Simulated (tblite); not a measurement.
Level: GFN2-xTB in tblite, geometry and Hessian alike; calculated harmonic values, unscaled, isolated species. Against measured fundamentals such values can be off by several per cent, at times by over 20. Modes of hydrogen on silicon can be 10 to 20 % off. One conformer each. Thermal functions are those of the rigid rotor and harmonic oscillator, without mixing of conformers.

Question: Order these by their zero-point energy, highest first (kcal/mol).
A. `C=C(C)[C@@H]1C[C@H]1C(=O)O`
B. `O=S(=O)([N-]S(=O)(=O)C(F)F)C(F)F`
C. `C[C@H](CC(F)(F)F)[SiH](N)N`
D. `CCC(C)(C)n1ccnn1`
E. `CO[C@@](C)(CC#N)[SiH2]N`

Answer: D (123.4), E (102.8), C (98.4), A (96.6), B (41.2).

```csv
SMILES,atoms,mass (u),symmetry number,modes under 300 cm⁻¹,ZPE (kcal/mol),S translation (cal/(mol K)),S rotation,S vibration,S,Cp
CCC(C)(C)n1ccnn1,23,139.11,1,8,123.4,40.7,29.3,31.1,101.1,41.4
CO[C@@](C)(CC#N)[SiH2]N,21,144.07,1,10,102.8,40.8,29.7,38.3,108.8,46.9
C[C@H](CC(F)(F)F)[SiH](N)N,21,172.06,1,12,98.4,41.4,30.4,41.1,112.9,49.9
C=C(C)[C@@H]1C[C@H]1C(=O)O,19,126.07,1,6,96.6,40.4,29.3,27.5,97.2,37.1
O=S(=O)([N-]S(=O)(=O)C(F)F)C(F)F,15,243.94,2,11,41.2,42.4,30.3,46.2,118.8,48.3
```

Entropies and Cp are for 298.15 K and 1 bar.

Cost: 3 of the runs behind this (GFN2-xTB harmonic vibrations; inputs of 19 to 21 atoms) took 0.66 to 1.8 s of wall time each, on one thread of various Arm Neoverse and Intel Xeon processors. The hosts were shared, so the times are rough.
